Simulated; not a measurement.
`C[NH][Al]([F])[Cl]` + `C[NH][Hf]([Cl])([O]C)[N](C)C` → `C[O][Hf]([Cl])([N](C)C)[N](C)C` + `[NH2][Al]([F])[Cl]`  (substitution at a C–N bond)

Program: an electronic-structure code. Geometries: PBE0-D4/def2-TZVP. ΔE: electronic, gas phase. CCSD(T)/CBS is the MP2 limit (def2-TZVPP, def2-QZVPP) plus CCSD(T) − MP2 in def2-TZVPP, frozen cores. DFT in def2-TZVPP. def2 core potentials past Kr. For Hf outer-core shells are correlated without core-valence functions, which leaves a few kJ/mol of doubt a bond. One conformer a species, not always the lowest.

```csv
level,ΔE (kJ/mol)
PBE0-D4,-20.0
PBE-QIDH,-21.2
r2SCAN,-20.2
RPA@PBE/def2-TZVPP,-22.3
```

(1) What does CCSD(T)/CBS give? (Best estimate.)

Largest T1 diagnostic among the species: 0.014.

Results:

(1) The program gave: -22.4 kJ/mol. The listed levels differ from it by 2.4, 1.2, 2.2, 0.1 kJ/mol.

The D4 term adds −7.2 kJ/mol with B3LYP and −4.4 kJ/mol with PBE0; it sums over pairs of atoms, weighted by their polarisabilities, and B3LYP, whose exchange is more repulsive, gets the larger term. Leaving LDA and LC-ωPBE aside and taking each functional with its dispersion term where it has one, the values, not all of them listed here, spread over 5.3 kJ/mol, from B97M-V to B2PLYP. LDA lies −9.7 kJ/mol from PBE without D4. In def2-TZVPP, CCSD(T) changes the Hartree–Fock value by −15.8 kJ/mol (the triples alone add −2.8 kJ/mol) and MP2 changes it by −19.7 kJ/mol.

B3LYP here is the variant with VWN-RPA as its local correlation; programs differ in this.

CCSD(T)/CBS has its own doubt, a few kJ/mol and more with outer-core shells, so smaller differences from it don't rank the levels.

Wall-clock times of runs on species here (6 to 25 atoms): PBE0-D4/def2-TZVPP single point (4 runs), 2.1 to 18 s each on 2 to 4 threads, plus one NVIDIA H100 GPU for 2 of the runs; PBE0-D4/def2-TZVP relaxation (4 runs), 14 s to 5.1 min each on 2 to 4 threads, plus one NVIDIA H100 GPU for 2 of the runs. The processor was Arm Neoverse V2 (where recorded). Some hosts and some GPUs were shared, and the program was a development build.
